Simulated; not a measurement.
Coupled-cluster diagnostics for Se₃⁺.

Geometry of the doublet (r2SCAN-D4/def2-TZVP):

| atom | x (Å) | y (Å) | z (Å) |
| --- | --- | --- | --- |
| Se1 | 0.563 | -0.316 | 0.077 |
| Se2 | 0.465 | 1.117 | -1.569 |
| Se3 | -1.028 | -0.801 | 1.492 |

Correlated methods freeze 27 core orbitals; core or outer-core shells of Se are correlated, in sets that lack core-valence functions. In CCSD on the charge 1 doublet the largest single amplitude is 0.23, so its Hartree–Fock determinant may place the open shell otherwise than the density functionals do. Another isomer (doublet) lies 0.85 eV lower at PBE0-D4/def2-TZVP; other spin states weren't run for this one.

**Question.** Estimate the CCSD(T) correlation energy, the shares of MP2 and (T), T1 and the reference's ⟨S²⟩ for: charge 1, doublet, own geometry in def2-SVP; and the rough time on 4 threads of Arm Neoverse V1 on a shared host.

**Answer.** 
```tsv
state	basis	correlation (eV)	MP2 share (%)	(T) share (%)	T1	⟨S²⟩ (pure)	wall time	remarks
charge 1, doublet, own geometry	def2-SVP	-18.685	94.1	3.8	0.036	1.59 (0.75)	9.5 s	spin-contaminated (⟨S²⟩ 1.59)
```
Customary marks for T1 are 0.02 (closed shells), 0.045 (open shells) and about 0.05 (3d metals). T1 exceeds 0.02 in 1 of 1 rows and 0.045 in 0; the higher it lies, the less the single-reference result can be trusted.
